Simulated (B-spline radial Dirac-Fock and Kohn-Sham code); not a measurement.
Compton profile of Md⁵⁶⁺

System: the Md⁵⁶⁺ ion, configuration 1s2 2s2 2p6 3s2 3p6 3d10 4s2 4p6 4d9.

Calculated with an atomic code on a B-spline grid, using the impulse approximation on Dirac-Fock densities. pz is in atomic units of momentum; subshell profiles are per electron, for a selection of subshells; open shells are spread over both j values by their weights.

| pz | J total | J 3p1/2 | J 3d5/2 | J 4s1/2 | J 4d5/2 |
| --- | --- | --- | --- | --- | --- |
| 0 | 1.581 | 0.0290 | 0.0221 | 0.0884 | 0.0455 |
| 0.6 | 1.578 | 0.0290 | 0.0221 | 0.0870 | 0.0455 |
| 0.8 | 1.575 | 0.0290 | 0.0221 | 0.0859 | 0.0455 |
| 1 | 1.572 | 0.0290 | 0.0221 | 0.0845 | 0.0455 |
| 1.2 | 1.568 | 0.0290 | 0.0221 | 0.0828 | 0.0455 |
| 1.4 | 1.563 | 0.0290 | 0.0221 | 0.0809 | 0.0455 |
| 1.6 | 1.557 | 0.0290 | 0.0221 | 0.0788 | 0.0455 |
| 1.8 | 1.550 | 0.0290 | 0.0221 | 0.0764 | 0.0455 |
| 2 | 1.543 | 0.0290 | 0.0221 | 0.0738 | 0.0455 |
| 2.5 | 1.521 | 0.0289 | 0.0221 | 0.0668 | 0.0455 |
| 3 | 1.494 | 0.0289 | 0.0221 | 0.0592 | 0.0454 |
| 4 | 1.423 | 0.0287 | 0.0221 | 0.0438 | 0.0448 |
| 5 | 1.332 | 0.0284 | 0.0220 | 0.0305 | 0.0434 |
| 7 | 1.109 | 0.0272 | 0.0219 | 0.0150 | 0.0369 |
| 10 | 0.7796 | 0.0235 | 0.0212 | 0.0113 | 0.0205 |
| 15 | 0.4625 | 0.0143 | 0.0175 | 0.00705 | 0.00433 |
| 20 | 0.3088 | 0.00659 | 0.0121 | 0.00202 | 0.00273 |
| 30 | 0.1440 | 0.00132 | 0.00406 | 0.00116 | 0.00167 |
| 40 | 0.07265 | 0.00105 | 0.00115 | 0.000529 | 0.000540 |
| 60 | 0.02451 | 0.000673 | 0.000103 | 5.12e-05 | 4.95e-05 |
| 100 | 0.006131 | 0.000128 | 2.34e-06 | 3.15e-05 | 1.08e-06 |

J(0) = 1.581. The 4d5/2 subshell gives the largest part, 16 %.

Mean momentum ⟨p⟩ by subshell (a.u.): 1s1/2 135, 2s1/2 47.9, 2p1/2 61.5, 2p3/2 46.2, 3s1/2 23.5, 3p1/2 27.9, 3p3/2 23.4, 3d3/2 27.9, 3d5/2 26.7, 4s1/2 13.8, 4p1/2 15.5, 4p3/2 13.9, 4d3/2 15.7, 4d5/2 15.2.
